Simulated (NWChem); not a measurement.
```csv
,SMILES,formula,geometry optimised at
A,C1NC[SiH2]1,C2H7NSi,PBE-D3(BJ)/def2-SVP
B,[SiH2]1OC(=N1)C,C2H5NOSi,PBE-D3(BJ)/def2-SVP
C,N[Si@H]1N=C[SiH2]1,CH6N2Si2,PBE0/def2-SVP
D,ClC(Cl)(Cl)Br,CBrCl3,PBE0/def2-SVP
```

Q: Rank by solvation free energy in water, lowest first, as NWChem gives it at M05-2X/def2-SVP with SMD on gas-phase geometries. Flexible species stand in one conformer each, which need not be the lowest.

A: B (-5.6 kcal/mol), C (-2.3 kcal/mol), A (-0.3 kcal/mol), D (0.4 kcal/mol)
